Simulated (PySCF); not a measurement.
PySCF was given this input:
```python
from pyscf import gto, scf, solvent

mol = gto.M(
    atom='''
Ge    0.03708706   -0.04229772    0.71659349
Cl    1.00471861    1.32222639   -0.65255028
Cl   -1.07452955   -1.24260715   -0.69633159
''',
    basis='def2-svp',
    verbose=4,
)

mf = scf.RHF(mol)
mf = mf.PCM()
mf.with_solvent.method = 'SS(V)PE'
mf.with_solvent.eps = 8.93
mf.kernel()
```

Problem. What does this run give for the Mulliken (on the basis functions themselves) charges in atom order, nuclear repulsion energy?

Solution. 
```yaml
Mulliken (on the basis functions themselves) charges in atom order: Ge1 0.78, Cl2 -0.39, Cl3 -0.39
nuclear_repulsion_energy: 312.6576 Eh
```
